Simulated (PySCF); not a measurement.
# Electron correlation in S+ (sulfur, charge +1)

[Ne] 3s2 3p2 4s1, high-spin 4P determinant (an excited configuration). Computed with PySCF 2.14 in aug-cc-pV(T+d)Z with one added diffuse shell each of s, p, d, f type (7s6p5d3f, 71 functions), with the non-relativistic Hamiltonian (point nucleus). Frozen: [Ne]; 5 electrons correlated.

| level | correlation energy (mhartree) |
| --- | --- |
| CCSD | -102.61 |
| (T) | -3.37 |
| CCSD(T) | -105.98 |

Diagnostics: T1 = 0.017, D1 = 0.0513, largest double amplitude 0.100.

**Question.** Is a single reference adequate?

**Answer.** Mostly. T1 lies below 0.03, but a double amplitude of this size points to a near-degeneracy that CCSD handles and MP2 describes poorly.
